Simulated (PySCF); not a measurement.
## C₆ coefficients of unlike pairs at PBE0

Calculated with PySCF 2.14 from the dipole response of each species, C₆(A,B) = (3/π) ∫ α_A(iu) α_B(iu) du, in atomic units, from isotropic polarisabilities. For ions this is the dispersion term alone; charge-induced terms of lower order in 1/R come first.

```
species           configuration                                                               basis      relativity  α (bohr³)  C₆ (like pair)
      I  [Kr] 4d10 5s2 5p5 (2P)                         aug-cc-pwCVTZ-PP with ECP28MDF (8s7p6d4f1g)  core potential      32.98           360.5
   Br³⁺  [Ar] 3d10 4s2 4p2 (3P)                         aug-cc-pwCVTZ-PP with ECP10MDF (8s7p6d4f1g)  core potential      6.062           23.10
     As  [Ar] 3d10 4s2 4p3 (4S)                           aug-cc-pVQZ-PP with ECP10MDF (7s6p5d3f2g)  core potential      32.07           272.0
     Rn               [Rn] (1S)  def2-TZVPPD with the def2 core potential (60 electrons) (7s6p4d2f)  core potential      34.30           420.4
```

Question: Estimate C₆ for As with I.

Answer: The integral gives 311.2. The combination rule 2 C_A C_B / (C_A α_B/α_A + C_B α_A/α_B) gives 311.1 and the geometric mean 313.1.

No spin-orbit coupling is included.

The other pairs:

| pair | C₆ |
| --- | --- |
| As, Br³⁺ | 73.46 |
| Rn, As | 334.3 |
| Br³⁺, I | 87.78 |
| Rn, I | 388.9 |
| Rn, Br³⁺ | 95.79 |
